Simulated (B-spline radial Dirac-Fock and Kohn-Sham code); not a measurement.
**How core holes in Mt decay**

System: the Mt atom, configuration 1s2 2s2 2p6 3s2 3p6 3d10 4s2 4p6 4d10 4f14 5s2 5p6 5d10 5f14 6s2 6p6 6d7 7s2 (predicted ground configuration).

Input of the calculation (task.json; shells as n, l, electrons):

```json
{"items": [{
  "Z": 109,
  "q": 0,
  "cfg": [[1, 0, 2], [2, 0, 2], [2, 1, 6], [3, 0, 2], [3, 1, 6], [3, 2, 10], [4, 0, 2], [4, 1, 6], [4, 2, 10], [4, 3, 14], [5, 0, 2], [5, 1, 6], [5, 2, 10], [5, 3, 14], [6, 0, 2], [6, 1, 6], [6, 2, 7], [7, 0, 2]],
  "A": 277,
  "rrms": 6.0196,
  "do": ["binding", "quiet", "decay"],
  "holes": ["K", "L1", "L2", "L3", "M1", "M2", "M3", "M4", "M5", "N1", "N2", "N3", "N4", "N5", "N6", "N7"]
}]}
```

Command: `python xray_run.py task.json out`

Level of theory: a relativistic independent-particle model: LDA orbitals of the hole state, radiative multipoles to third order, Auger rates from the Coulomb interaction with a continuum orbital, Dirac-Fock energies; an atomic code on a B-spline grid.

Partial widths are in eV. Coster-Kronig decay leaves a hole in the same principal shell; its rates are the weakest part of the model, often 1.5 to 2.5 times too large and more for N holes. Holes without an open Auger channel, or with an unreliable SCF state, are not listed.

```
      hole  radiative  Auger  Coster-Kronig  total  fluorescence yield  lifetime (fs)
    K (1s)        177   3.08              0    180               0.983        0.00366
   L1 (2s)       6.16   2.53           12.3   21.0               0.294         0.0314
L2 (2p1/2)       9.88   3.20           2.41   15.5               0.638         0.0425
L3 (2p3/2)       7.87   5.66              0   13.5               0.582         0.0486
   M1 (3s)      0.363   2.09           19.2   21.6              0.0168         0.0304
M2 (3p1/2)      0.348   2.15           15.0   17.5              0.0200         0.0377
M3 (3p3/2)      0.390   3.58           10.7   14.7              0.0266         0.0448
M4 (3d3/2)      0.556   4.96          0.665   6.18              0.0899          0.106
M5 (3d5/2)      0.499   5.39              0   5.89              0.0846          0.112
   N1 (4s)     0.0307  0.836           14.0   14.9             0.00206         0.0441
N2 (4p1/2)     0.0342  0.885           18.0   18.9             0.00181         0.0348
N3 (4p3/2)     0.0210   1.08           10.4   11.5             0.00182         0.0572
N4 (4d3/2)     0.0156   1.29           5.25   6.55             0.00237          0.100
N5 (4d5/2)     0.0124   1.46           5.80   7.27                   ?              ?
N6 (4f5/2)   0.000582   1.35        0.00810   1.36            0.000428          0.485
N7 (4f7/2)   0.000496   1.42              0   1.42            0.000350          0.464
```

**Question.** What are the fluorescence yield and the lifetime of the N5 (4d5/2) hole?

**Answer.** The yield is the radiative width over the total, 0.00170, and the lifetime is ħ/Γ = 0.0905 fs.
